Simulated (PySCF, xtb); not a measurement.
Au2H4S2Si2, SMILES [Au][S][SiH2][SiH2][S][Au], multiplicity 1.

GFN2-xTB (xtb 6.7.1) at its own geometry gives an orbital gap of 2.79 eV and a dipole moment of 0.02 D.

The coordinates for the PBE calculation come from a r2SCAN-D4/def2-SVP optimisation. The multiplicity is an assumed one; no other spin state was optimised. The def2 effective core potentials stand for the cores of Au; spin–orbit coupling is left out. One conformer was computed; it need not be the lowest.

Question: What does PySCF with PBE/def2-TZVP give? (The exact figures need the calculation; the answer reports its results.)

Answer: gap 1.45 eV (levels -5.73 and -4.28 eV), dipole 0.01 D.
